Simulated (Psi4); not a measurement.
The Psi4 input:
```
memory 2 GB

molecule mol {
0 1
Se    0.001365    0.001249    0.686465
Cl    1.041334    1.259457   -0.690832
Cl   -1.044063   -1.261955   -0.682097
}

set {
  basis sto-3g
  reference rks
}

energy('blyp')
print_variables()
```

### Question
What nuclear repulsion energy does BLYP/STO-3G run with Psi4 give?

### Answer
333.1576 Eh

### Question
Give the total energy at the level BLYP/STO-3G.

### Answer
-3285.033564 Ha

### Question
What dipole moment does BLYP/STO-3G give?

### Answer
1.34 D

### Question
Give the number of basis functions at the level BLYP/STO-3G.

### Answer
36
